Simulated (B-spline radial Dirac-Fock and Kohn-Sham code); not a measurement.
# Scattering functions of Cu³⁺

System: Cu³⁺ in the configuration [Ar] 3d8, inside a Watson sphere of charge -3 and radius 2.4 Å (a model of the Madelung potential; inside it an electron's potential energy is raised by 18.0 eV).

Calculated with a radial B-spline solver, using Dirac-Fock densities. f₀ is the Fourier transform of the spherical electron density, S the Waller-Hartree incoherent function, and s = sin θ/λ. The electron scattering factor follows from the Mott-Bethe formula f_e = 0.023934 Å⁻¹·(Z − f₀)/s².

```csv
s (Å⁻¹),f₀,S,f_e (Å)
0,26.000,0.000,–
0.06,25.669,0.347,22.143
0.07,25.552,0.468,16.842
0.09,25.267,0.759,11.029
0.11,24.920,1.107,8.070
0.14,24.294,1.717,5.746
0.17,23.559,2.406,4.506
0.22,22.152,3.656,3.387
0.27,20.604,4.945,2.757
0.34,18.369,6.696,2.201
0.42,15.933,8.543,1.773
0.53,13.061,10.784,1.358
0.66,10.521,13.015,1.015
0.82,8.496,15.192,0.730
1.03,7.013,17.257,0.496
1.29,5.973,19.006,0.331
1.6,5.010,20.499,0.224
2,3.862,21.905,0.150
2.5,2.726,23.074,0.101
3.13,1.872,23.936,0.066
3.9,1.395,24.537,0.043
4.87,1.130,25.018,0.028
6.09,0.914,25.418,0.018
```

f₀ starts at the number of electrons, 26, and has fallen to half at s ≈ 0.53 Å⁻¹. The sum of ⟨r²⟩ over the electrons is 12.62 bohr². For an ion f_e diverges as s goes to zero, because of the net charge.
